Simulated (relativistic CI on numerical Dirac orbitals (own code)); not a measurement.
Line list: Electric-dipole lines, Md C

These numbers are calculated, not measured: Dirac-Coulomb-Breit CI, separate exchange-only KLI orbitals for each configuration, QED by a radiative potential, unscaled Slater integrals (own radial code, finite nucleus).

CI space: 1s², 1s2s, 1s2p, 1s3s, 1s3p, 1s3d, 1s4s, 1s4p, 1s4d, 1s4f, 1s5s, 1s5p, 1s5d, 1s5f, 1s5g, 1s6s, 1s6p, 1s6d, 2s². Levels of other configurations are missing.

```tsv
λ vac (Å)	Lower	Upper	A (s⁻¹)	log gf	S velocity/length
0.4697	1s2p ³P°1 [3]	1s3d ³D2 [13]	6.68e+15	0.04	1.00
0.6228	1s2p ³P°2 [6]	1s3d ³D3 [16]	6.32e+15	0.41	1.00
0.6248	1s2p ¹P°1 [7]	1s3d ¹D2 [17]	5.67e+15	0.22	1.00
1.7277	1s3p ³P°2 [12]	1s4d ³D3 [27]	6.89e+14	0.33	1.00
1.7292	1s3d ³D2 [13]	1s4f ³F°3 [26]	1.37e+15	0.63	1.00
1.7314	1s3d ³D1 [14]	1s4f ³F°2 [28]	1.23e+15	0.44	1.00
1.7325	1s3p ¹P°1 [15]	1s4d ¹D2 [29]	6.21e+14	0.15	1.00
1.7410	1s2s ³S1 [2]	1s2p ³P°2 [6]	2.64e+14	-0.22	1.01
1.8304	1s3d ³D3 [16]	1s4f ³F°4 [30]	1.37e+15	0.79	1.00
1.8318	1s3d ¹D2 [17]	1s4f ¹F°3 [31]	1.30e+15	0.66	1.00
3.7160	1s4p ³P°2 [22]	1s5d ³D3 [41]	1.40e+14	0.31	1.00
3.7193	1s4d ³D2 [23]	1s5f ³F°3 [40]	2.45e+14	0.55	1.00
3.7234	1s4d ³D1 [24]	1s5f ³F°2 [42]	2.21e+14	0.36	1.00
3.9070	1s4f ³F°3 [26]	1s5g ³G4 [44]	4.22e+14	0.94	1.00
3.9071	1s4d ³D3 [27]	1s5f ³F°4 [45]	2.58e+14	0.73	1.00
3.9087	1s4f ³F°2 [28]	1s5g ³G3 [46]	4.02e+14	0.81	1.00
3.9098	1s4d ¹D2 [29]	1s5f ¹F°3 [47]	2.46e+14	0.60	1.00
3.9940	1s4f ³F°4 [30]	1s5g ³G5 [48]	4.24e+14	1.05	1.00
3.9952	1s4f ¹F°3 [31]	1s5g ¹G4 [49]	4.12e+14	0.95	1.00
5.8596	1s3s ³S1 [8]	1s3p ³P°2 [12]	4.32e+13	0.05	1.01
```

Terms are leading LS components. Brackets give the number of a level in order of energy, since labels repeat. The list gives strong lines, with weight on those to low levels, among the lowest 59 of 60 levels, so that lines to higher ones, which can be the strongest, are missing. Levels whose partners in the same complex of configurations lie outside the list can be far off, and so can their lines. Rates are taken at the computed energies, electric ones in the length gauge. A velocity-to-length ratio far from 1 marks an uncertain rate.

At this charge energies of transitions that change n are usually good to better than 1 %, and those within a shell (Δn = 0) to a few per cent.

LS names give the leading component of a level, which can be under half, so a name can repeat, a term be missing and a line seem to break the LS rules.

Cost: a run of the calculation behind this took 2.6 s of wall time on one thread (processor not recorded).
